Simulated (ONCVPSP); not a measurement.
## PBE ONCV dataset for actinium, scalar-relativistic all-electron reference.

Input for ONCVPSP 4.0.1:

```
# ATOM AND REFERENCE CONFIGURATION
# atsym  z   nc   nv     iexc    psfile
  Ac 89.00   15    2        4      upf
#
#   n    l    f
    1    0    2.00
    2    0    2.00
    2    1    6.00
    3    0    2.00
    3    1    6.00
    3    2   10.00
    4    0    2.00
    4    1    6.00
    4    2   10.00
    4    3   14.00
    5    0    2.00
    5    1    6.00
    5    2   10.00
    6    0    2.00
    6    1    6.00
    6    2    1.00
    7    0    2.00
#
# PSEUDOPOTENTIAL AND OPTIMIZATION
# lmax
    3
#
#   l,   rc,      ep,       ncon, nbas, qcut
    0    4.00    0.00    5    8    1.90
    1    4.25    0.02    4    7    1.60
    2    4.00    0.00    3    8    4.40
    3    3.25    0.20    4    7    3.80
#
# LOCAL POTENTIAL
# lloc, lpopt,  rc(5),   dvloc0
    4    1    3.05    0.00
#
# VANDERBILT-KLEINMAN-BYLANDER PROJECTORs
# l, nproj, debl
    0    1    0.80
    1    2    1.60
    2    3    0.40
    3    2    2.70
#
# MODEL CORE CHARGE
# icmod, fcfact, rcfact
    3    5.25    1.30
#
# LOG DERIVATIVE ANALYSIS
# epsh1, epsh2, depsh
   -2.00    5.00    0.02
#
# OUTPUT GRID
# rlmax, drl
    6.00    0.01
#
# TEST CONFIGURATIONS
# ncnf
    4
# nvcnf
#   n    l    f
    2
    6    2    1.00
    7    0    1.00
#
    2
    6    2    1.00
    7    0    0.00
#
    2
    6    2    1.00
    7    0    1.50
#
    2
    6    2    0.00
    7    0    2.00
#
```

Command:

```bash
oncvpsp.x < Ac.dat > Ac.out
```

The program printed (shortened: citation, most of the input echo, consistency checks and plot data are left out):

```
ONCVPSP  (Optimized Norm-Conservinng Vanderbilt PSeudopotential)
scalar-relativistic version 4.0.1

#   n    l    f        energy (Ha)
    1    0    2.00    -3.9367596E+03
    2    0    2.00    -7.2674669E+02
    2    1    6.00    -6.0996297E+02
    3    0    2.00    -1.8122699E+02
    3    1    6.00    -1.4853843E+02
    3    2   10.00    -1.1881101E+02
    4    0    2.00    -4.5031285E+01
    4    1    6.00    -3.4345182E+01
    4    2   10.00    -2.3124342E+01
    4    3   14.00    -1.1052745E+01
    5    0    2.00    -9.6571554E+00
    5    1    6.00    -6.4360339E+00
    5    2   10.00    -2.9446859E+00
    6    0    2.00    -1.4915869E+00
    6    1    6.00    -7.3944880E-01
    6    2    1.00    -8.2770368E-02
    7    0    2.00    -1.4497874E-01

Reference configufation results
  iterations    26
  all-electron total energy (Ha)   -2.57038766D+04

Begin loop to  construct optimized pseudo wave functions
and semi-local pseudopoentials for all angular momenta

Calculating optimized projector #   1

 for l=   0

    Fraction of norm inside rc  0.451677
    Optimizing pswf for qcut=   1.90 a_B^-1,  ecut=   1.81 Ha
    Residual kinetic energy error=  2.33D-04 Ha
 ERROR pspot:  first pseudo wave function has node,          program will stop
 ERROR pspot: try changing psp parameters for this l
```

The run stopped because the optimised pseudo-wave of the first projector has a node, so the radial equation cannot be inverted for a potential.

The run took about 0.69 s on one core of a shared server CPU.
